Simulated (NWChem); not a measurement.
```
            SMILES   formula       geometry optimised at
-  ---------------  --------  --------------------------
A  [Cl][GaH][CH]=C  C2H4ClGa               PBE0/def2-SVP
B  [NH3]->[Ag][Cl]   AgNH3Cl               PBE0/def2-SVP
C      C[Te][GeH3]   CH6GeTe         PBE-D3(BJ)/def2-SVP
D          CBN=C=O   C2H4BNO  B3LYP/6-31G* (spherical d)
```

**Question.** Rank by dipole moment, lowest first, as NWChem gives it at r2SCAN/def2-SVP; def2 core potentials past Kr. Flexible species stand in one conformer each, which need not be the lowest.

**Answer.** C (1.11 D), D (1.75 D), A (2.35 D), B (9.31 D)
